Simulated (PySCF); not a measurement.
**Fine-structure interval along the 5-electron series**

Calculated with PySCF 2.14 and a two-component X2C-1e Hamiltonian (Gaussian nucleus, no Breit or QED terms), each ion in its own even-tempered basis scaled to its charge; GMP2 freezes nothing and drops the highest virtual spinors. Values in cm⁻¹.

```csv
ion,configuration,GHF (screened spin-orbit),GMP2 (screened spin-orbit),GHF (bare spin-orbit)
At⁸⁰⁺,[He] 2s2 2p1,22652000,22628000,23293000
Fr⁸²⁺,[He] 2s2 2p1,25301000,25277000,26008000
```

(1) Fill in the row of Rn⁸¹⁺.

Results:

(1) configuration: [He] 2s2 2p1; GHF (screened spin-orbit): 23945000; GMP2 (screened spin-orbit): 23921000; GHF (bare spin-orbit): 24618000.
